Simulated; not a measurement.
# Relative stability

The two ends of one reaction step of CH₅BO₂, singlet (PBE0-D4/def2-TZVP).

A:

B1  (-0.676, -0.245, 0.191)
O2  (-0.544, 1.428, -0.167)
O3  (0.244, -0.467, 1.220)
C4  (0.645, -0.964, -0.097)
H5  (0.189, 1.672, 0.419)
H6  (-1.847, -0.466, 0.151)
H7  (-0.249, 1.559, -1.075)
H8  (0.708, -2.049, -0.147)
H9  (1.531, -0.468, -0.495)
(Å)

B:

B1  (-1.075, 0.254, 0.232)
O2  (-0.504, 1.465, -0.028)
O3  (-0.329, -0.868, 0.167)
C4  (1.045, -0.801, -0.169)
H5  (1.188, -0.367, -1.162)
H6  (-2.233, 0.143, 0.520)
H7  (-1.126, 2.191, 0.047)
H8  (1.434, -1.819, -0.161)
H9  (1.599, -0.198, 0.555)
(Å)

Program: an electronic-structure code. Basis: def2-TZVPP. Cores are frozen in the correlated methods. B3LYP uses VWN-RPA correlation.

(1) Which structure is lower at CCSD(T), and by how much? (Judge from chemistry; the value comes from the calculation.)

The T1 diagnostic stays at or below 0.013.

Results:

(1) Computed: B, by 65.45 kcal/mol (electronic energy, against the other). By their contacts, A is CH₅BO₂ ([OH2][BH]1[CH2][O]1) and B is CH₅BO₂ ([CH3][O][BH][OH]).

All methods give the same order:

```
      method  E(B) − E(A) (kcal/mol)
       SPW92                  -59.84
      PBE-D4                  -60.85
     BLYP-D4                  -65.53
   r2SCAN-D4                  -64.05
      B97M-V                  -64.72
     PBE0-D4                  -63.52
    B3LYP-D4                  -67.42
  r2SCAN0-D4                  -65.63
    BHLYP-D4                  -70.96
CAM-B3LYP-D4                  -67.95
     wB97X-V                  -65.11
     wB97M-V                  -64.40
      B2PLYP                  -67.06
    PBE-QIDH                  -65.19
  RPA on PBE                  -64.67
          HF                  -77.13
         MP2                  -64.61
        CCSD                  -67.08
     CCSD(T)                  -65.45
```

Labels in which every atom is bracketed show which atoms are joined, not bond orders.

For scale, one of the runs: CCSD(T)/def2-TZVPP, 194 basis functions, launched by `dft run in.yaml --threads 2 --pin off --events-out ev --progress --plain --max-ram 4352MiB`. Hardware: 2 CPU threads of an Intel Xeon Platinum 8259CL, shared host. Wall time 45 s; peak host memory 2.4 GiB.
